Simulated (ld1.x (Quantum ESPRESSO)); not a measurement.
carbon: excitation energies, all-electron against ultrasoft

carbon, ultrasoft, made with ld1.x (Quantum ESPRESSO) 7.5 (PBE, scalar-relativistic). Core [He], reference 2s1.75 2p2.25. Waves: 2s (bound): rcut 1.00, rcutus 1.15 bohr; 2s channel at -0.25 Ry: rcut 1.00, rcutus 1.15 bohr; 2p (bound): rcut 2.95, rcutus 3.15 bohr; 2p channel at 0.5 Ry: rcut 2.95, rcutus 3.15 bohr. Local part: all-electron potential smoothed inside 1.40 bohr (lloc = -1). Core correction: none. Augmentation charge: PSQ, inside the norm-conserving radii.

Energies are relative to the spin-unpolarised reference configuration 2s1.75 2p2.25; without spin polarisation the order of configurations can differ from experiment. Not all tests gave a result: 3 of 7 tests not solved or not reliable. Left out of the table: 2s2 2p2.3 (solver errors, printed error -102 eV); 2s1 2p2 (solver errors, printed error -56.9 eV); 2s0 2p4 (solver errors, printed error -102 eV).

Its overlap operator is not positive definite in a basis up to 400 Ry (lowest eigenvalue p -2.86), so the file is unfit for use: the generalised eigenproblem breaks down once the basis is large enough, and its test numbers describe a broken file.

```json
{"valence configuration": "2s2 2p2", "charge": "0", "ΔE all-electron (eV)": "-2.117", "error AE − PS (meV)": "0.0"}
{"valence configuration": "2s2 2p1", "charge": "+1", "ΔE all-electron (eV)": "8.744", "error AE − PS (meV)": "+395"}
{"valence configuration": "2s2 2p0", "charge": "+2", "ΔE all-electron (eV)": "32.901", "error AE − PS (meV)": "+1165"}
{"valence configuration": "2s2 2p1.5", "charge": "+0.5", "ΔE all-electron (eV)": "1.846", "error AE − PS (meV)": "+177"}
```

Levels in the configuration 2s2 2p0:

```
level  all-electron (eV)  pseudo (eV)
   2s            -40.379      -39.542
```

The ghost test of this file was not conclusive.

The calculation behind this took 0.89 s on one thread (processor not recorded).
